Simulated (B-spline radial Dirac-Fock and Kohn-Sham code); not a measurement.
Elastic scattering of 60.8 keV electrons by neutral rutherfordium

These are calculated numbers from a radial finite-basis atomic code; the model is relativistic (Dirac) partial waves in the static field of the Dirac-Fock atom with Furness-McCarthy exchange, without polarisation or absorption potentials.

```csv
θ (°),dσ/dΩ (a₀²/sr),Sherman function
0,827,0.000
0.5,548,0.000
1,256,0.000
2,72.7,0.000
4,11.7,0.000
8,1.40,0.001
12,0.386,0.000
16,0.156,-0.004
24,0.0428,-0.010
32,0.0159,0.004
45,0.00477,0.093
60,0.00186,0.181
75,0.00105,0.046
90,0.000769,-0.254
105,0.000659,-0.506
120,0.000623,-0.596
135,0.000620,-0.538
150,0.000629,-0.391
165,0.000639,-0.203
180,0.000643,0.000
```

The total elastic cross section is 1.44 a₀², the first transport cross section 0.0172 a₀² and the second, weighted with (3/2) sin²θ, 0.0330 a₀². The mean deflection is ⟨1 − cos θ⟩ = 0.0120, and 0.28 % of the collisions scatter beyond 90°.

On this grid of angles the cross section has a minimum near 135°.
